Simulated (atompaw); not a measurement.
**Ca (Z = 20): PAW (atompaw) pseudisation with PBE, scalar-relativistic reference atom.**

```json
{"Element": "Ca (Z = 20)", "Generator": "atompaw 4.2.0.5", "Type": "PAW", "Functional": "PBE", "Relativity": "scalar-relativistic", "Frozen core": "[Ne] 3s2", "Valence charge": "8", "Reference configuration": "3p6 3d0 4s2 4p0", "Partial waves": "4s (bound): rc 2.75 bohr; 4s channel at 1.1 Ry: rc 2.75 bohr; 3p (bound): rc 1.60 bohr; 4p (bound, empty): rc 2.75 bohr; 3d (bound, empty): rc 2.75 bohr; 3d channel at 0.55 Ry: rc 2.65 bohr", "Local potential": "bessel scheme, radius 2.35 bohr", "Core correction": "smooth core density matched at 1.75 bohr", "Augmentation charge": "sinc compensation charge, radius 2.35 bohr; PAW radius 2.75 bohr; waves and projectors: custom rrkj gramschmidtortho"}
```

All-electron outer shells of the reference configuration (PBE, scalar-relativistic, ld1.x):

| shell | level (eV) | outermost node (bohr) | outermost maximum (bohr) |
| --- | --- | --- | --- |
| 2p | -334.74 | – | 0.25 |
| 3s | -47.09 | 0.45 | 0.99 |
| 3p | -28.01 | 0.42 | 1.04 |
| 4s | -3.77 | 1.43 | 3.42 |
| 3d | -1.95 | – | 1.27 |
| 4p | -1.40 | 1.63 | 4.39 |

**Question.** Estimate the cutoffs (Ry, on a coarse ladder) from which the occupation-weighted sum of valence levels, in a spherical-Bessel basis at the reference potential, stays within 10 and 1 mRy of its value at 400 Ry.

**Answer.** 30 Ry and 50 Ry.

**Question.** Does the potential have ghost states?

**Answer.** No extra level below or beside the all-electron valence levels (s, p, d, f tested).

**Question.** Is the overlap operator S = 1 + Σ q|β⟩⟨β| positive definite (Bessel basis up to 400 Ry)?

**Answer.** Yes: its lowest eigenvalue is 0.51 (p channel).

**Question.** Which valence shell sets the plane-wave cutoff?

**Answer.** 3p: its level needs 30 Ry to come within 1 mRy, against 6 Ry for 4s.

Cost: the atompaw run behind this took 7.9 s on one thread (processor not recorded).
